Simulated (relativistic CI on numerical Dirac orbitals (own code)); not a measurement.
# Hs XXXII: computed level list

Method of calculation: Dirac-Coulomb-Breit CI, orbitals from a KLI potential per configuration, QED by a radiative potential, unscaled Slater integrals (own radial code, finite nucleus).

Configuration list (outside the closed core [Kr] 4d10 4f14): 5s2 5p6 5d9, 5s2 5p6 5d8 5f, 5s2 5p5 5d10, 5s2 5p6 5d8 6s, 5s2 5p6 5d8 5g, 5s2 5p5 5d9 5f, 5s 5p6 5d10, 5s2 5p6 5d8 6p, 5s2 5p6 5d7 5f 6s, 5s2 5p5 5d9 5g, 5s 5p6 5d9 5f, 5s2 5p6 5d7 6s 6p, 5s2 5p6 5d8 6d, 5s2 5p5 5d9 6s, 5s2 5p6 5d7 6s2, 5s2 5p6 5d6 5f 6s2, 5s2 5p6 5d6 5g 6s2, 5s2 5p5 5d7 5f 6s2. Double excitations out of closed p, d and f shells are left out; levels of such configurations are missing from the list, as are those of other unlisted configurations, and high levels can miss mixing partners.

The lowest level is 5s2 5p6 5d9 2D_5/2, with 100 % of that term; Hund's rules for 5s2 5p6 5d9 give 2D with J = 5/2, in agreement.

| No. | Configuration | Term | J | E (cm⁻¹) | % | Lifetime (s) | jj configuration (%) |
| --- | --- | --- | --- | --- | --- | --- | --- |
| 1 | 5s2 5p6 5d9 | 2D | 5/2 | 0 | 100 |  | 5d5/2^5 (100) |
| 2 | 5s2 5p6 5d9 | 2D | 3/2 | 237999 | 100 | 4.62e-06 | 5d3/2^3 5d5/2^6 (100) |
| 3 | 5s2 5p5 5d10 | 2P° | 3/2 | 1447548 | 45 | 1.65e-10 | 5d5/2^4 5f5/2 (48) |
| 4 | 5s2 5p6 5d8 5f | 4F° | 5/2 | 1459688 | 28 | 1.45e-09 | 5d5/2^4 5f5/2 (99) |
| 5 | 5s2 5p6 5d8 5f | 4F° | 7/2 | 1470227 | 44 | 2.73e-07 | 5d5/2^4 5f5/2 (91) |
| 6 | 5s2 5p6 5d8 5f | 2I° | 13/2 | 1486471 | 42 |  | 5d5/2^4 5f5/2 (99) |
| 7 | 5s2 5p5 5d10 | 2P° | 3/2 | 1486669 | 28 | 5.75e-11 | 5d5/2^4 5f5/2 (48) |
| 8 | 5s2 5p6 5d8 5f | 4G° | 9/2 | 1490308 | 36 | 2.08e-04 | 5d5/2^4 5f5/2 (92) |
| 9 | 5s2 5p6 5d8 5f | 2F° | 5/2 | 1490981 | 37 | 5.86e-10 | 5d5/2^4 5f5/2 (91) |
| 10 | 5s2 5p6 5d8 5f | 4H° | 11/2 | 1499160 | 40 | 8.93e-03 | 5d5/2^4 5f5/2 (94) |
| 11 | 5s2 5p6 5d8 5f | 2G° | 7/2 | 1511413 | 31 | 1.87e-09 | 5d5/2^4 5f5/2 (90) |
| 12 | 5s2 5p6 5d8 5f | 2D° | 3/2 | 1514684 | 49 | 6.67e-10 | 5d5/2^4 5f5/2 (93) |
| 13 | 5s2 5p6 5d8 5f | 2H° | 9/2 | 1526997 | 38 | 2.24e-04 | 5d5/2^4 5f5/2 (92) |
| 14 | 5s2 5p6 5d8 5f | 4I° | 15/2 | 1528401 | 84 | 1.05e-03 | 5d5/2^4 5f7/2 (100) |
| 15 | 5s2 5p6 5d8 5f | 2P° | 1/2 | 1531017 | 41 | 3.49e-07 | 5d5/2^4 5f5/2 (54) |
| 16 | 5s2 5p6 5d8 5f | 2P° | 1/2 | 1534630 | 55 | 4.99e-10 | 5d5/2^4 5f7/2 (54) |
| 17 | 5s2 5p6 5d8 5f | 2G° | 9/2 | 1535697 | 54 | 1.23e-05 | 5d5/2^4 5f7/2 (88) |
| 18 | 5s2 5p6 5d8 5f | 4H° | 13/2 | 1541702 | 69 | 7.92e-04 | 5d5/2^4 5f7/2 (99) |
| 19 | 5s2 5p6 5d8 5f | 2F° | 7/2 | 1555594 | 47 | 1.89e-09 | 5d5/2^4 5f7/2 (91) |
| 20 | 5s2 5p6 5d8 5f | 2H° | 11/2 | 1558968 | 47 | 2.58e-04 | 5d5/2^4 5f7/2 (95) |
| 21 | 5s2 5p6 5d8 5f | 2F° | 5/2 | 1567655 | 43 | 7.81e-09 | 5d5/2^4 5f5/2 (72) |
| 22 | 5s2 5p6 5d8 5f | 2G° | 9/2 | 1581594 | 44 | 1.53e-04 | 5d5/2^4 5f7/2 (96) |
| 23 | 5s2 5p6 5d8 5f | 4G° | 11/2 | 1595132 | 49 | 1.85e-04 | 5d5/2^4 5f7/2 (98) |
| 24 | 5s2 5p6 5d8 5f | 2D° | 5/2 | 1601067 | 39 | 3.03e-09 | 5d5/2^4 5f7/2 (71) |
| 25 | 5s2 5p6 5d8 5f | 2P° | 3/2 | 1605012 | 40 | 2.54e-11 | 5d5/2^4 5f7/2 (83) |
| 26 | 5s2 5p6 5d8 5f | 2D° | 3/2 | 1611416 | 31 | 4.30e-12 | 5d5/2^4 5f7/2 (65) |
| 27 | 5s2 5p6 5d8 5f | 4G° | 7/2 | 1628455 | 31 | 3.10e-12 | 5d5/2^4 5f7/2 (58) |
| 28 | 5s2 5p6 5d8 5f | 4F° | 5/2 | 1632621 | 25 | 2.78e-12 | 5d5/2^4 5f7/2 (61) |
| 29 | 5s2 5p6 5d8 5f | 2F° | 7/2 | 1638455 | 46 | 8.31e-11 | 5d5/2^4 5f7/2 (96) |
| 30 | 5s2 5p6 5d8 5f | 4F° | 3/2 | 1684788 | 78 | 1.41e-08 | 5d3/2^3 5d5/2^5 5f5/2 (96) |

Energies count from the lowest computed level; ° marks odd parity; lifetimes are radiative, by E1, M1, E2, M2, E3 decay to levels of this space only; some are left blank where a channel outside the calculation adds to the decay or the decay crosses a small, uncertain gap. Filled j subshells are mostly left out of the jj labels.

The mean weight of the leading LS term, summed over parents, in these 30 levels is 48 %, and that of the leading jj configuration (from the same eigenvectors) 84 %, so jj coupling describes them better and the LS labels are nominal.

At this charge energies of transitions that change n are usually good to better than 1 %, and those within a shell (Δn = 0) to a few per cent.

LS names give the leading component of a level, which can be under half, so a name can repeat, a term be missing and a line seem to break the LS rules.

Cost: the calculation behind this took 3.2 s on one thread of Arm Neoverse V1. The host was shared with other jobs.
